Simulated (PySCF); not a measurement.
**Vertical ionisation of several complexes**

Computed with PySCF 2.14.0, r2SCAN, def2-SVP on the ligands and scalar-relativistic core potentials on the metal (def2; Stuttgart 1997 for actinides; CRENBL for Ra), no spin-orbit coupling, vacuum. One electron is taken off at the relaxed geometry; the lower of the one or two spin states computed is given. Charges are Mulliken's.

The compounds:

```json
{"compound": "La(CH3)3", "state": "singlet", "point group": "C3", "M–first ligand (Å)": "2.499"}
{"compound": "BiCl3", "state": "singlet", "point group": "C3v", "M–first ligand (Å)": "2.470"}
{"compound": "La(NC)3", "state": "singlet", "point group": "D3h", "M–first ligand (Å)": "2.355"}
{"compound": "WO2F2", "state": "singlet", "point group": "C2v", "M–first ligand (Å)": "1.704"}
{"compound": "OsO3(OH)2", "state": "singlet", "point group": "Cs", "M–first ligand (Å)": "1.714"}
```

Order them by vertical ionisation energy, lowest first.
A. BiCl3
B. La(NC)3
C. La(CH3)3
D. OsO3(OH)2
E. WO2F2

C (7.46 eV), B (9.62 eV), A (10.50 eV), D (11.27 eV), E (11.97 eV).

What are the other results?


```
 compound  ionisation energy (eV)  −ε(HOMO) (eV)  state after  change of charge on M (e)  spin on M after (e)
 La(CH3)3                    7.46           5.01      doublet                       0.19                 0.05
    BiCl3                   10.50           7.76      doublet                       0.19                 0.02
  La(NC)3                    9.62           7.38      doublet                       0.25                 0.01
    WO2F2                   11.97           8.50      doublet                       0.25                -0.25
OsO3(OH)2                   11.27           8.18      doublet                       0.10                -0.17
```

One start shape was tried for each compound. Distances are means of the shortest metal–ligand contacts. Open shells may have lower solutions than those found. Not shown here to be minima: La(CH3)3, BiCl3, La(NC)3, WO2F2, OsO3(OH)2. Ligands: NC cyanide bound by N.

Run times: 15 timed runs behind this (inputs of 4 to 13 atoms) needed 3.3 s to 2.6 min of wall time each (median 22 s), on 2 threads of various AMD EPYC, Arm Neoverse and Intel Xeon processors. The hosts were shared with other jobs, which can slow a run.
